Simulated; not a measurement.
**Molecular dynamics of BCl₂H₃OS**

input.yaml

```yaml
crystal:
  periodic: [false, false, false]
  atoms:
    - { symbol: B, position_ang: [0.209078, 0.194479, 0.020927] }
    - { symbol: Cl, position_ang: [-0.112568, -0.559195, 2.113752] }
    - { symbol: Cl, position_ang: [1.824986, -0.295243, -0.50724] }
    - { symbol: O, position_ang: [-0.854077, -0.199307, -0.695528] }
    - { symbol: H, position_ang: [-1.713514, -0.046556, -0.312381] }
    - { symbol: S, position_ang: [0.150127, 2.064957, 0.743776] }
    - { symbol: H, position_ang: [1.470414, 2.208066, 0.926452] }
    - { symbol: H, position_ang: [-0.043246, 1.038299, 1.922141] }
basis:
  gaussian: { orbitals: def2-SVP }
hamiltonian:
  xc: { name: BHLYP }
  dispersion: d4
md:
  timestep: 0.5
  n_steps: 200
  ensemble: nve
  temperature: 300.0
  initial_velocities: maxwell_boltzmann
  seed: 6273
```

Run as:

```bash
$ dft run input.yaml --threads 2 --pin off --max-ram 3072MiB --backend cpu --events-out ev --progress --plain --runs-dir out
```

It starts at the highest image of a converged band. Of that band: The profile has 2 maxima (images 3, 5) with wells between them (image 4): this band takes more than one step, which may be the mechanism or a detour left from its start path. A vibrational analysis at the climbing image gives one clearly imaginary mode, 1059i cm⁻¹: a first-order saddle point.

Output, in part (step lines, the closing report, with atoms numbered from 0):

```
md step     0: t =     0.00 fs  T =   300.0 K  F+E_penalty+E_count = -38640.81303996 eV  E_kin = 0.232668 eV  conserved = -38640.58037196 eV  (27 SCF iters)
[... lines left out ...]
Total energy: -38641.60062731 eV, -1420.0526308358 hartree
Atom 0 at     0.074816    -0.662945     0.362547 Å, force    -0.223877     0.579091    -4.882225 eV/Å
Atom 1 at    -0.039099    -1.211988     1.913047 Å, force    -0.330277    -0.785466     2.588336 eV/Å
Atom 2 at     1.728659    -0.329502    -0.341219 Å, force    -0.905547     0.131022     0.551417 eV/Å
Atom 3 at    -0.992900    -0.661542    -0.545465 Å, force     1.101794     0.710356     1.840551 eV/Å
Atom 4 at    -1.288572     0.210918    -0.834097 Å, force     0.355197    -0.493449    -0.045908 eV/Å
Atom 5 at     0.273915     3.210293     0.618058 Å, force     0.337962    -0.612110    -0.359814 eV/Å
Atom 6 at     1.492466     3.007130     1.152930 Å, force    -0.175836    -0.000396    -0.096868 eV/Å
Atom 7 at     0.019715     4.248224     1.390250 Å, force    -0.159415     0.470952     0.404511 eV/Å
Dipole moment:    -0.106226     0.479383     0.254438 e Å
```

The steps, from the saved trajectory:

```json
{"time (fs)": "0", "T (K)": "300", "potential energy less start (eV)": "0.000", "conserved less start (meV/atom)": "0.00"}
{"time (fs)": "3", "T (K)": "222", "potential energy less start (eV)": "0.062", "conserved less start (meV/atom)": "0.16"}
{"time (fs)": "6", "T (K)": "173", "potential energy less start (eV)": "0.100", "conserved less start (meV/atom)": "0.20"}
{"time (fs)": "9", "T (K)": "201", "potential energy less start (eV)": "0.078", "conserved less start (meV/atom)": "0.08"}
{"time (fs)": "12", "T (K)": "255", "potential energy less start (eV)": "0.035", "conserved less start (meV/atom)": "0.09"}
{"time (fs)": "15", "T (K)": "351", "potential energy less start (eV)": "-0.038", "conserved less start (meV/atom)": "0.23"}
{"time (fs)": "18", "T (K)": "607", "potential energy less start (eV)": "-0.237", "conserved less start (meV/atom)": "0.15"}
{"time (fs)": "21", "T (K)": "943", "potential energy less start (eV)": "-0.499", "conserved less start (meV/atom)": "0.02"}
{"time (fs)": "24", "T (K)": "1281", "potential energy less start (eV)": "-0.761", "conserved less start (meV/atom)": "0.01"}
{"time (fs)": "27", "T (K)": "1359", "potential energy less start (eV)": "-0.820", "conserved less start (meV/atom)": "0.13"}
{"time (fs)": "30", "T (K)": "1242", "potential energy less start (eV)": "-0.731", "conserved less start (meV/atom)": "-0.02"}
{"time (fs)": "33", "T (K)": "936", "potential energy less start (eV)": "-0.493", "conserved less start (meV/atom)": "0.07"}
{"time (fs)": "36", "T (K)": "968", "potential energy less start (eV)": "-0.517", "conserved less start (meV/atom)": "0.16"}
{"time (fs)": "39", "T (K)": "1224", "potential energy less start (eV)": "-0.716", "conserved less start (meV/atom)": "0.10"}
{"time (fs)": "42", "T (K)": "1334", "potential energy less start (eV)": "-0.802", "conserved less start (meV/atom)": "0.00"}
{"time (fs)": "45", "T (K)": "1334", "potential energy less start (eV)": "-0.801", "conserved less start (meV/atom)": "0.05"}
{"time (fs)": "48", "T (K)": "1258", "potential energy less start (eV)": "-0.742", "conserved less start (meV/atom)": "0.13"}
{"time (fs)": "51", "T (K)": "1101", "potential energy less start (eV)": "-0.620", "conserved less start (meV/atom)": "0.20"}
{"time (fs)": "54", "T (K)": "1342", "potential energy less start (eV)": "-0.808", "conserved less start (meV/atom)": "0.01"}
{"time (fs)": "57", "T (K)": "1681", "potential energy less start (eV)": "-1.071", "conserved less start (meV/atom)": "0.02"}
{"time (fs)": "60", "T (K)": "1766", "potential energy less start (eV)": "-1.136", "conserved less start (meV/atom)": "0.08"}
{"time (fs)": "63", "T (K)": "1623", "potential energy less start (eV)": "-1.025", "conserved less start (meV/atom)": "0.06"}
{"time (fs)": "66", "T (K)": "1553", "potential energy less start (eV)": "-0.971", "conserved less start (meV/atom)": "0.03"}
{"time (fs)": "69", "T (K)": "1561", "potential energy less start (eV)": "-0.977", "conserved less start (meV/atom)": "0.18"}
{"time (fs)": "72", "T (K)": "1788", "potential energy less start (eV)": "-1.154", "conserved less start (meV/atom)": "0.00"}
{"time (fs)": "75", "T (K)": "1754", "potential energy less start (eV)": "-1.127", "conserved less start (meV/atom)": "0.01"}
{"time (fs)": "78", "T (K)": "1595", "potential energy less start (eV)": "-1.003", "conserved less start (meV/atom)": "0.11"}
{"time (fs)": "81", "T (K)": "1394", "potential energy less start (eV)": "-0.847", "conserved less start (meV/atom)": "0.23"}
{"time (fs)": "84", "T (K)": "1352", "potential energy less start (eV)": "-0.815", "conserved less start (meV/atom)": "0.05"}
{"time (fs)": "87", "T (K)": "1309", "potential energy less start (eV)": "-0.782", "conserved less start (meV/atom)": "0.06"}
{"time (fs)": "90", "T (K)": "1313", "potential energy less start (eV)": "-0.784", "conserved less start (meV/atom)": "0.17"}
{"time (fs)": "93", "T (K)": "1422", "potential energy less start (eV)": "-0.869", "conserved less start (meV/atom)": "0.15"}
{"time (fs)": "96", "T (K)": "1524", "potential energy less start (eV)": "-0.950", "conserved less start (meV/atom)": "-0.07"}
{"time (fs)": "99", "T (K)": "1333", "potential energy less start (eV)": "-0.801", "conserved less start (meV/atom)": "0.08"}
```

All steps were run. The conserved energy stayed within 0.25 meV per atom of its start (net change 0.037 meV per atom), so the integration is sound. The kinetic energy rose, since the run started high on the potential surface and went downhill. It ends in pieces (BCl2HO + H2S), so much of that is their flight and rotation, not heat. A run of 0.1 ps of so small a system gives no equilibrium averages. The orbitals stay closed-shell, which can raise the energy where a bond breaks towards radicals; this wasn't checked here.

Between its relaxed ends the band would form B1–S6, Cl2–H8 and break B1–Cl2, S6–H8. These pairs go: B1–S6 2.01 → 3.89 Å, Cl2–H8 1.61 → 5.49 Å, B1–Cl2 2.25 → 1.65 Å, S6–H8 1.57 → 1.32 Å. In the last frame they stand as before the step (other bonds may differ from the relaxed reactants and products). It ends as BCl2HO + H2S. Pairs count as bonded within 1.25 times the sum of covalent radii (0.12 Å more for H–H).

Last frame:

```xyz
8
Properties=species:S:1:pos:R:3
B 0.075 -0.663 0.362
Cl -0.039 -1.212 1.913
Cl 1.729 -0.330 -0.341
O -0.993 -0.661 -0.545
H -1.289 0.211 -0.834
S 0.274 3.210 0.618
H 1.492 3.007 1.153
H 0.020 4.248 1.390
```

The run took 9.7 min on 2 threads of Intel(R) Xeon(R) Platinum 8259CL CPU @ 2.50GHz (Skylake/Cascade Lake), on a shared host, peak memory 0.23 GiB.
